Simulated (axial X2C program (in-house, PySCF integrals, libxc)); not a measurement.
Potential curves of TsC, without spin–orbit coupling

Calculated with an in-house all-electron X2C program for linear molecules (integrals from PySCF). Spin-free means the one-electron spin-free X2C Hamiltonian. Basis: Ts dyall-cv3z [14s16p11d8f1g], C dyall-v3z [7s6p2d1f] (cores contracted in-house); Gaussian nuclei, density fitting, unrestricted open shells. Masses: Ts 294 u (mass number), C 12.000 u.

State: M_S = 1/2, Λ = 1 (beyond evenly filled blocks: π+α). Energies in eV from the fragments at the same level (Ts + C). Fits are polynomials in 1 − R0/R over 0.85 to 1.23 times the lowest point R0.

```csv
R (Å),PBE0,CCSD
2.0332,-2.0758,-1.5017
2.1267,-2.3481,-1.8076
2.1968,-2.4272,-1.9086
2.2669,-2.4279,-1.9279
2.3370,-2.3699,-1.8828
2.4188,-2.2488,-1.7703
2.5006,-2.0881,-1.6152
2.6058,-1.8468,
2.7343,-1.5309,
2.9213,-1.0896,
```

Correlated methods: 11 electrons correlated (number of frozen shells: Ts 6 s, 5 p, 4 d, 2 f; C 1 s), 223 virtual spin orbitals or spinors in MP2, 90 natural virtuals in coupled cluster.

Occupations by symmetry block were frozen at the best pattern of an incomplete PBE0 search. De is counted from the lowest determinant-based energies of the atoms at the same level, without counterpoise correction. CCSD ran in a truncated set of natural virtual spinors with an MP2 remainder; without triples it tends to underbind. The functionals have no current-density term, which raises determinants with orbital currents, atoms included. The determinant is spin-polarised beyond a pure state at some levels (its spin-free form has ⟨S²⟩ too high), which makes Re and μ there less reliable. The T1 diagnostic is large, a sign of multireference character. With the outer-core shells frozen, correlated bond lengths of heavy atoms tend to come out a few hundredths of an ångström too long. Spin–orbit coupling changes these values markedly for this molecule (Re by over 0.02 Å or De by over 0.25 eV), so the spin-free numbers are a model. Spin-free De lacks the spin–orbit lowering of the heavy p-block atom, a tenth of an eV or more for 4p and 5p, up to an eV for 6p and one to two eV for 7p atoms, less what an open-shell molecule gains itself. Coupled cluster ran on the points near the minimum only. MP2 and coupled cluster on one determinant become unreliable at the stretched end.

Problem. Fit the PBE0 curve near its minimum: give the equilibrium distance, the harmonic wavenumber and the well depth.

Solution. At PBE0, spin-free: Re = 2.232 Å, ωe ≈ 570 cm⁻¹, De = 2.44 eV to Ts + C; Be follows as 0.294 cm⁻¹.

Problem. Fit the CCSD curve near its minimum: give the equilibrium distance, the harmonic wavenumber and the well depth.

Solution. At CCSD, spin-free: Re = 2.250 Å, ωe ≈ 570 cm⁻¹, De = 1.93 eV to Ts + C; Be follows as 0.289 cm⁻¹.

Of two timed runs behind this (inputs of 2 atoms), the shorter needed 15 s of wall time and the longer 72 s, on one thread of Arm Neoverse N1. The hosts were shared, so the times are rough.
